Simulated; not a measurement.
Reactions of CH₆F₂O₂Si₂, SMILES `CO[SiH](F)O[SiH2]F`.

Computed with an electronic-structure code on PBE0-D4/def2-TZVP structures; ΔE is electronic, products minus reactants. CCSD(T)/CBS adds triple-zeta CCSD(T) − MP2 to the extrapolated MP2 energy (def2 sets, frozen cores). This one scheme is used for every species. DFT in def2-TZVPP. For Ge, Se outer-core shells are correlated without core-valence functions, which leaves a few kJ/mol of doubt a bond. Scalar relativity is left out up to krypton. One conformer a species, not always the lowest.

```
                                                                             reaction  B2PLYP (kcal/mol)  r2SCAN-D4 (kcal/mol)  PBE0-D4 (kcal/mol)
                              `CO[SiH](F)O[SiH2]F` + H₂O → `CO[SiH](O)F` + `O[SiH2]F`                2.9                   3.2                 3.6
      `CO[SiH](F)O[SiH2]F` + `[F][GeH2][SH]` → `F[SiH2]O[SiH](F)F` + `C[O][GeH2][SH]`               -3.0                  -2.6                -2.4
           `CO[SiH](F)O[SiH2]F` + `[NH2][AlH2]` → `F[SiH2][NH][AlH2]` + `CO[SiH](O)F`               12.2                  12.0                11.1
    `CO[SiH](F)O[SiH2]F` + `S[SiH2][GeH3]` → `F[SiH2][SiH2]S` + `CO[SiH](F)[O][GeH3]`               27.1                  27.2                26.3
   `CO[SiH](F)O[SiH2]F` + `[BH2][GeH2][OH]` → `[BH2][GeH2][O][SiH2]F` + `CO[SiH](O)F`               -0.2                   0.1                 0.2
            `CO[SiH](F)O[SiH2]F` + `N[SiH](F)F` → `F[SiH2]N[SiH](F)F` + `CO[SiH](O)F`               12.8                  12.5                11.6
                          `CO[SiH](F)O[SiH2]F` + `NBS` → `CO[SiH](N)F` + `F[SiH2]OBS`               14.4                  14.5                14.3
`CO[SiH](F)O[SiH2]F` + `F[SiH2][O][GeH3]` → `F[SiH2]O[SiH2]F` + `CO[SiH](F)[O][GeH3]`               -0.6                  -0.4                -0.3
            `CO[SiH](F)O[SiH2]F` + `B[SiH2]C#N` → `CO[SiH](F)C#N` + `B[SiH2]O[SiH2]F`                8.2                   8.8                 8.8
          `CO[SiH](F)O[SiH2]F` + `[SiH3][SeH]` → `F[SiH2][SeH]` + `CO[SiH](F)O[SiH3]`                3.9                   4.2                 4.3
```

Task: Give the CCSD(T)/CBS values in the same order. (An estimate is asked.)

Result: the program gave: 4.6, -3.7, 12.0, 27.8, 0.1, 12.5, 14.5, -0.5, 8.5, 4.3 kcal/mol.

Largest T1 diagnostic: 0.013, for `B[SiH2]C#N`.

Wall-clock times of runs on species here (3 to 13 atoms): PBE0-D4/def2-TZVPP single point (27 runs), 0.2 to 8.5 s each on 2 to 4 threads, plus one NVIDIA H100 GPU for 3 of the runs; r2SCAN-D4/def2-TZVPP single point (27 runs), 0.45 to 13 s each on 2 to 4 threads, plus one NVIDIA H100 GPU for 3 of the runs; CCSD(T)/def2-TZVPP single point (27 runs), 0.3 s to 6.8 min each on 2 to 4 threads, plus one NVIDIA H100 GPU for 5 of the runs; PBE0-D4/def2-TZVP vibrational analysis (21 runs), 0.8 s to 4.4 min each on 2 to 4 threads, plus one NVIDIA H100 GPU for one of the runs. They ran on various AMD EPYC and Arm Neoverse processors (where recorded). Some hosts and some GPUs were shared, so the times are rough. The program was a development build.
